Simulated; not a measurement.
The gradient vanishes at this geometry of [SiH2(Me)2]+.

```xyz
11

Si     0.6476     0.1647     0.5576
C     -0.2909    -1.6496    -0.3262
C     -0.3016     1.5422    -0.1820
H      2.0109    -0.1116     0.0611
H      0.3945    -0.2027     1.9656
H      0.3491    -2.3660     0.1863
H     -0.0942    -1.4463    -1.3763
H     -1.3044    -1.5117     0.0434
H     -1.3561     1.5270     0.0985
H     -0.1951     1.5941    -1.2667
H      0.1401     2.4600     0.2389
```
Charge +1, spin multiplicity 2.

**Question.** Is this stationary point a minimum or a saddle point for PBE0/def2-TZVP, unrestricted as run? Give the evidence from the Hessian.

**Answer.** Minimum. Modes (cm⁻¹): 121, 134, 145, 329, 340, 374, 428, 508, 571, 736, 843, 880, 948, 1093, 1268, 1385, 1391, 1392, 1422, 2266, 2298, 3005, 3063, 3114, 3168, 3234, 3243. Another start of this set ends 0.108 eV lower at this level (C2H6Si + H2, closest contact Si···H 1.94 Å; Cs). At this point <S²> = 0.75.
